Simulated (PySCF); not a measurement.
Isomers of C2H4BN. Gas-phase values, no solvent. One relaxed conformer stands for each flexible species; it need not be the lowest. Strings in code marks are SMILES.

The T1 excitation (TDA) from two functionals at the same geometries (CAM-B3LYP-D3(BJ)/def2-TZVP), both in PySCF: PBE-D3(BJ)/def2-TZVP and TPSSh-D3(BJ)/def2-TZVP. Excitations are Tamm–Dancoff values on a coarser integration grid. The basis has no diffuse functions, so Rydberg states are missing or too high.

```json
[
 {"species": "`CB=C=N`", "PBE-D3(BJ)/def2-TZVP (eV)": "0.11", "TPSSh-D3(BJ)/def2-TZVP (eV)": "0.21"},
 {"species": "`C(B=N)=C`", "PBE-D3(BJ)/def2-TZVP (eV)": "3.90", "TPSSh-D3(BJ)/def2-TZVP (eV)": "3.93"},
 {"species": "`BC#CN`", "PBE-D3(BJ)/def2-TZVP (eV)": "3.44", "TPSSh-D3(BJ)/def2-TZVP (eV)": "3.60"},
 {"species": "`N(C=C)=B`", "PBE-D3(BJ)/def2-TZVP (eV)": "3.60", "TPSSh-D3(BJ)/def2-TZVP (eV)": "3.63"}
]
```

Over these rows, drawn at random from the members with no instability flagged (it was tested for open shells, ions and some series alone), PBE minus TPSSh-D3(BJ): mean -0.08 eV, from -0.17 eV to -0.03 eV.
